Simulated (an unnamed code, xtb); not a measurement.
**Relative energy of two isomers of C5H4F3O+**

Structure I: `C=C(CC#[O+])C(F)(F)F`, a singlet. Structure II: `[O+]#CC/C=C/C(F)(F)F`, a singlet. Both are isolated ions in the gas phase, relaxed with PBE-D3(BJ)/def2-SVP; the shapes shown needn't be the lowest conformers.

I (Å):

```yaml
atoms:
  - { symbol: C, position_ang: [-0.0098, 0.1336, -0.4265] }
  - { symbol: C, position_ang: [-1.0844, 0.6849, -1.0082] }
  - { symbol: C, position_ang: [-1.0218, 1.4998, -2.3041] }
  - { symbol: C, position_ang: [-1.6716, 0.7928, -3.3753] }
  - { symbol: C, position_ang: [-2.4961, 0.5958, -0.4589] }
  - { symbol: F, position_ang: [-2.9467, 1.8113, -0.1025] }
  - { symbol: F, position_ang: [-3.3041, 0.1599, -1.4887] }
  - { symbol: F, position_ang: [-2.6025, -0.2431, 0.5595] }
  - { symbol: O, position_ang: [-2.1246, 0.2176, -4.2402] }
  - { symbol: H, position_ang: [-0.1240, -0.4020, 0.5295] }
  - { symbol: H, position_ang: [1.0009, 0.2043, -0.8575] }
  - { symbol: H, position_ang: [0.0212, 1.6963, -2.6479] }
  - { symbol: H, position_ang: [-1.5419, 2.4864, -2.2073] }
```

II (Å):

```json
{"atom": "C", "x (Å)": "1.2932", "y (Å)": "2.5561", "z (Å)": "-1.7052"}
{"atom": "C", "x (Å)": "0.8328", "y (Å)": "1.3971", "z (Å)": "-2.4153"}
{"atom": "C", "x (Å)": "-0.2951", "y (Å)": "0.7610", "z (Å)": "-1.6005"}
{"atom": "C", "x (Å)": "-0.1022", "y (Å)": "-0.3364", "z (Å)": "-0.8515"}
{"atom": "C", "x (Å)": "-1.2407", "y (Å)": "-0.9952", "z (Å)": "-0.0912"}
{"atom": "F", "x (Å)": "-2.3993", "y (Å)": "-0.3349", "z (Å)": "-0.2618"}
{"atom": "F", "x (Å)": "-1.3890", "y (Å)": "-2.2582", "z (Å)": "-0.5163"}
{"atom": "F", "x (Å)": "-0.9347", "y (Å)": "-1.0070", "z (Å)": "1.2178"}
{"atom": "O", "x (Å)": "1.5996", "y (Å)": "3.4478", "z (Å)": "-1.0743"}
{"atom": "H", "x (Å)": "0.5161", "y (Å)": "1.7364", "z (Å)": "-3.4327"}
{"atom": "H", "x (Å)": "1.7221", "y (Å)": "0.7343", "z (Å)": "-2.5494"}
{"atom": "H", "x (Å)": "-1.2832", "y (Å)": "1.2431", "z (Å)": "-1.6714"}
{"atom": "H", "x (Å)": "0.8722", "y (Å)": "-0.8439", "z (Å)": "-0.7503"}
```

Estimate which is lower in electronic energy at CCSD(T)/def2-SVP + ΔMP2/def2-TZVPP, and by roughly how much.

The CCSD(T)/def2-SVP + ΔMP2/def2-TZVPP calculation puts structure I lower, by 13.0 kJ/mol.

The same difference at several levels:

| level | geometry | E(II) − E(I) (kJ/mol) | departure from the last row (kJ/mol) | job, with rough time for the two |
| --- | --- | --- | --- | --- |
| GFN2-xTB | GFN2-xTB | +7.4 | −5.6 | optimisation |
| HF/STO-3G | GFN2-xTB | +10.8 | −2.2 | single point, 0.42 s |
| r2SCAN-D4/def2-SVP | GFN2-xTB | +18.4 | +5.3 | single point, 4.1 s |
| PBE-D3(BJ)/def2-SVP | PBE-D3(BJ)/def2-SVP | +15.1 | +2.1 | optimisation, 38 s |
| HF/def2-SVP | PBE-D3(BJ)/def2-SVP | +13.1 | 0.0 | part of the CCSD(T) run |
| MP2/def2-SVP | PBE-D3(BJ)/def2-SVP | +17.5 | +4.5 | part of the CCSD(T) run |
| CCSD(T)/def2-SVP | PBE-D3(BJ)/def2-SVP | +18.1 | +5.1 | single point |
| CCSD(T)/def2-SVP + ΔMP2/def2-TZVPP | PBE-D3(BJ)/def2-SVP | +13.0 |  | single point, 2.2 min |

As drawn, both hold the same kinds of bond in the same numbers.

The levels shown agree on the order. The largest departure from CCSD(T)/def2-SVP + ΔMP2/def2-TZVPP is that of GFN2-xTB, 5.6 kJ/mol. The last row adds to CCSD(T) the change of the MP2 difference between the two basis sets, here −5.1 kJ/mol.

With thermal terms from frequencies at re-optimised GFN2-xTB minima (ideal gas, soft modes damped towards free rotors, one conformer each, 298.15 K, 1 atm): on the last row, ΔE + ΔZPE = +13.3, ΔH = +13.9, ΔG = +10.8 kJ/mol.

The correlated steps freeze 9 core orbitals. Codes used: unnamed code, xtb 6.7.1; the last row on 4 threads of Arm Neoverse V1 on a shared host.

Wall time of the runs with 13 atoms in the input: unnamed code (10 runs), 0.2 to 55 s each. They ran on 4 threads of Arm Neoverse V1. The machines were shared with other jobs. The unnamed code was a development build.
